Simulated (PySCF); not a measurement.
NICS in isomers of C6H8O2S.

NICS = −σ at a ghost point: NICS(0) at the centroid of the ring atoms, NICS(1) 1 Å to either side along the normal of their mean plane, zz for the tensor component along that normal. Level: GIAO PBE0/pcSseg-1 (PySCF, non-relativistic, gas phase) on the GFN2-xTB geometries, one conformer each. Atom numbers follow the mapped SMILES.

Task: Order these rings by mean NICS(1)zz, lowest (most negative) first (ppm).
A. ring C2–C6–C7–C8 in `[CH3:1][C@@:2]1([C:3](=[O:4])[OH:5])[CH2:6][CH2:7][C:8]1=[S:9]`
B. ring C4–C5–C6–C7–C8 in `[CH3:1][S@@:2](=[O:3])[C@H:4]1[CH2:5][CH:6]=[CH:7][C:8]1=[O:9]`
C. ring C4–C5–C6–C7–S9 in `[CH3:1][O:2][CH2:3][c:4]1[cH:5][cH:6][c:7]([OH:8])[s:9]1`
D. ring C3–C4–S5–C8–C9 in `[CH3:1][CH2:2][C:3]1=[CH:4][S:5](=[O:6])(=[O:7])[CH:8]=[CH:9]1`
E. ring C5–C6–C7–C8–S9 in `[O:1]=[CH:2][O:3]/[CH:4]=[C:5]1/[CH2:6][CH2:7][CH2:8][S:9]1`
F. ring C3–C4–C5–S6–C7 in `[CH3:1][O:2][c:3]1[cH:4][cH:5][s:6][c:7]1[CH2:8][OH:9]`

Result: F (-24.6), C (-20.6), B (-6.2), E (-3.6), D (0.8), A (2.2).

```csv
SMILES,ring,NICS(0),NICS(1),NICS(1)zz,HOMA,rms pucker (Å),ring atoms with four or more neighbours
COc1ccsc1CO,5-membered ring with S; formal bonds all aromatic,-13.8,-10.9,-24.6,0.81,0.00,0
COCc1ccc(O)s1,5-membered ring with S; formal bonds all aromatic,-11.7,-9.3,-20.6,0.71,0.00,0
C[S@@](=O)[C@H]1CC=CC1=O,"5-membered carbocycle; formal bonds 1 double, 4 single",0.6,-3.5,-6.2,–,0.06,2
O=CO/C=C1/CCCS1,5-membered ring with S; formal bonds all single,-7.2,-4.4,-3.6,–,0.18,3
CCC1=CS(=O)(=O)C=C1,"5-membered ring with S; formal bonds 2 double, 3 single",-0.8,-2.3,0.8,–,0.00,1
C[C@@]1(C(=O)O)CCC1=S,4-membered carbocycle; formal bonds all single,10.7,-0.3,2.2,–,0.03,3
```

NICS(0) gives another order. The isotropic NICS(1) gives another order. HOMA uses Krygowski's 1993 parameters; it is left out where a ring has a four-coordinate atom, a triple bond, no multiple bond or a kind of bond without parameters. NICS(1) and NICS(1)zz are means over the two faces.

Cost: 6 timed runs behind this (PBE0/pcSseg-1 NMR shielding; inputs of 17 atoms) took 26 s to 2.3 min of wall time each (median 43 s), on one thread of Arm Neoverse V1 or Intel Xeon at 2.5 GHz (where recorded). Some machines were shared with other jobs, which can slow a run.
